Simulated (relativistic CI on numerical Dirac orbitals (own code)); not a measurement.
# One change at a time: Lv¹¹²⁺

Base calculation: Dirac-Coulomb-Breit CI, KLI orbitals optimised for each configuration, model QED, unscaled Slater integrals.

Configuration list (outside the closed core 1s2): 2s², 2s2p, 2p², 2p3s, 2s3s, 2p3p, 2s3p, 2s3d, 2s4s, 2s4p, 2s4d, 2s4f, 2s5s, 2s5p, 2s5d, 3s², 2s5f, 2s5g, 3s3p, 3p². Levels of other configurations are missing.

Variants: (1) P86 correlation estimate; (2) one mean potential for all configurations. Shifts of the energy above 2s² ¹S0, in eV, for the lowest level and the first level of each name with at least 55 % of one term (blank where a level changes its place among those of its configuration and J or its character, or is not in the variant):

```csv
Level,Base,Δ(1),Δ(2)
2s² ¹S0,0.0,0.0,0.0
2s2p ³P°0,215.9,-0.2,+0.2
2s2p ³P°1,250.6,-0.2,+0.2
2p² ³P0,725.3,-0.3,+2.3
2s2p ³P°2,14375.5,-0.2,+0.2
2s2p ¹P°1,14557.0,-0.2,+0.2
2p² ³P1,14751.1,-0.3,+1.5
2p² ¹D2,14756.6,-0.3,+1.5
2p² ³P2,28992.7,-0.3,+0.8
2p² ¹S0,29125.7,-0.3,+0.8
2s3s ³S1,35252.8,+1.2,-1.7
2s3s ¹S0,35344.0,+1.2,-1.0
2s3p ³P°1,35354.1,+1.3,-1.2
2s3p ³P°0,35371.4,+1.3,-1.1
2p3s ³P°0,35524.2,+1.1,-0.9
2p3s ³P°1,35528.1,+1.1,-0.8
2p3p ³D1,35536.6,+1.2,-1.0
2p3p ³P0,35701.1,+1.2,+0.9
2s3p ³P°2,39571.0,+1.3,-1.3
2s3p ¹P°1,39588.9,+1.3,-1.3
2s3d ³D2,39619.2,+1.4,-2.3
2s3d ³D1,39621.4,+1.4,-2.3
```

At this charge energies of transitions that change n are usually good to better than 1 %, and those within a shell (Δn = 0) to a few per cent.

Ionisation energy from the two ground configurations alone: base 60128.7 eV.

LS names give the leading component of a level, which can be under half, so a name can repeat, a term be missing and a line seem to break the LS rules.

Time and hardware: 3 timed runs behind this took 1.1 to 1.6 s of wall time each, on one thread (processor not recorded).
